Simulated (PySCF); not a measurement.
## Static response to an electric field

C7H12O.
Geometry (GFN2-xTB, Å), atoms numbered from 1 in this order:
```
atom  x, y, z in Å
C1     1.8878   -1.2524    0.2002
C2     1.6871    0.1921   -0.2590
C3     0.3084    0.6752    0.0330
C4    -0.2580    1.4416    1.1906
C5    -0.4591    1.9323   -0.2126
C6    -0.9600    0.6447   -0.7722
O7    -2.1388    0.0897   -0.2718
C8    -2.0976   -1.3159   -0.2119
H9     1.2192   -1.9193   -0.3401
H10    2.9123   -1.5698    0.0199
H11    1.6792   -1.3411    1.2640
H12    1.8739    0.2618   -1.3348
H13    2.4057    0.8384    0.2525
H14   -1.1092    1.0449    1.7282
H15    0.4436    1.9854    1.8117
H16   -0.2540    2.8739   -0.6738
H17   -0.8448    0.4791   -1.8477
H18   -1.8862   -1.7481   -1.1978
H19   -1.3340   -1.6603    0.4955
H20   -3.0804   -1.6415    0.1228
```

Level: PBE0/def2-SVPD (PySCF), static field, nuclei fixed, core orbitals frozen in the response. The polarisability tensor in these axes (au):

```
x   87.52 -0.21  1.39
y   -0.21 87.39  1.75
z    1.39  1.75 76.80
```

Task: Diagonalise the tensor; give its mean and Δα, where Δα² is half the sum of the squared differences of the eigenvalues.

Result: Principal values 76.34, 87.66 and 87.70 au; mean 83.90 au = 12.43 Å³ = 13.83 × 10⁻⁴⁰ C²·m²/J; Δα = 11.34 au (14 % of the mean).

Task: What is the dipole moment, and where does it point?

Result: (1.69, -0.61, -0.38) D, 1.83 D in size, pointing from the negative to the positive side. Measured along this direction, the outermost atoms are H20 at the negative end and H10 at the positive end.

Task: Rayleigh depolarisation ratio (linearly polarised light, static tensor)?

Result: ρ = 3Δα²/(45ᾱ² + 4Δα²) = 385.6/(316779 + 514.1) = 0.00122.

Task: Give the eigenvalues of the traceless quadrupole moment Θ = ½Σq(3rr − r²1), origin at the centre of nuclear charge.

Result: -6.91, 1.64, 5.27 D·Å. The values depend on the origin, since the dipole doesn't vanish. The electronic extent ⟨r²⟩ about the same centre is 1050 bohr², a root-mean-square distance of 2.18 Å for the 62 electrons.

Task: Find the Langevin capture rate constant for NH4+ (18.034 u) meeting this molecule (112.089 u), k = 2.342 × 10⁻⁹ cm³/s × √(α in Å³ / reduced mass in u).

Result: The reduced mass is 15.53 u, so k = 2.10 × 10⁻⁹ cm³/s. The formula leaves out the permanent dipole, which adds to the capture rate.

Task: Refractivity n − 1 of an ideal gas of it at 400 K and 1 atm, from the electronic α?

Result: N = p/kT = 1.8347 × 10¹⁹ cm⁻³, so n − 1 = 2π × N × 12.43 × 10⁻²⁴ cm³ = 1433 × 10⁻⁶ at long wavelengths.

The structure is a single GFN2-xTB conformer in the gas phase; no vibrational or solvent corrections.

Cost: the TDDFT PBE0/def2-SVPD run behind this (20 atoms in its input) needed 54 s on one thread of Arm Neoverse V2, with a peak memory of 1 GiB. The host was shared with other jobs.
